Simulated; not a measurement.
Values are calculated unless marked as measured or tabulated.
All-electron atom: At2+ in [Hg] 6p3 (the NIST ground configuration).

Level of theory: scalar-relativistic Kohn-Sham, PBE, spin-polarised, spherical densities, point nucleus; open shells are filled with parallel spins first (spin-orbit coupling, left out, can overturn this in heavy ions) (a radial shooting solver on a logarithmic mesh with Libxc functionals).

Energy parts (eV):
total: -622240.56
kinetic: 711395.31
electron-nucleus: -1558112.05
Hartree: 235649.45
exchange-correlation: -11173.26

Orbitals (lengths in bohr, moments of r in powers of bohr):
\begin{tabular}{lrrr}
orbital & occ. & eigenvalue (eV) & <r^2> \\ \hline
1s up & 1 & -95964.10 & 0.0003248 \\
1s down & 1 & -95964.03 & 0.0003248 \\
2s up & 1 & -17412.66 & 0.004905 \\
2s down & 1 & -17412.64 & 0.004905 \\
2p up & 3 & -14806.63 & 0.004237 \\
2p down & 3 & -14806.58 & 0.004237 \\
3s up & 1 & -4262.935 & 0.03148 \\
3s down & 1 & -4262.896 & 0.03148 \\
3p up & 3 & -3523.879 & 0.03294 \\
3p down & 3 & -3523.835 & 0.03294 \\
3d up & 5 & -2806.099 & 0.02731 \\
3d down & 5 & -2806.058 & 0.02731 \\
4s up & 1 & -1018.677 & 0.1488 \\
4s down & 1 & -1018.611 & 0.1488 \\
4p up & 3 & -776.7369 & 0.1713 \\
4p down & 3 & -776.6666 & 0.1713 \\
4d up & 5 & -507.8083 & 0.1903 \\
4d down & 5 & -507.7290 & 0.1903 \\
4f up & 7 & -213.6126 & 0.2071 \\
4f down & 7 & -213.5237 & 0.2070 \\
5s up & 1 & -205.6284 & 0.6954 \\
5s down & 1 & -205.4359 & 0.6953 \\
5p up & 3 & -135.9113 & 0.9013 \\
5p down & 3 & -135.7169 & 0.8991 \\
5d up & 5 & -58.7188 & 1.444 \\
5d down & 5 & -58.2665 & 1.417 \\
6s up & 1 & -38.0636 & 3.999 \\
6s down & 1 & -35.9841 & 3.936 \\
6p up & 3 & -24.0136 & 6.159 \\
6p down & 0 & -21.6464 & 6.266 \\
\end{tabular}

The highest occupied level is 6p up at -24.014 eV. Summed over all electrons, <r^2> = 54.21 bohr^2, which gives a Langevin (diamagnetic) susceptibility term of -42.9 x 10^-6 cm^3/mol. Spin moment in Bohr magnetons: 3. The density falls to 0.001 e/bohr^3 at r = 4.01 bohr. For comparison, the ionisation energy in NIST's Atomic Spectra Database is 26.58 eV (semi-empirical). In exact Kohn-Sham theory the highest level is minus the ionisation energy, but local and semilocal functionals leave it too shallow, through self-interaction and a potential that decays too fast; potentials with the right tail come closer.

The calculation behind this needed 0.38 s (wall time) on one thread (processor not recorded).
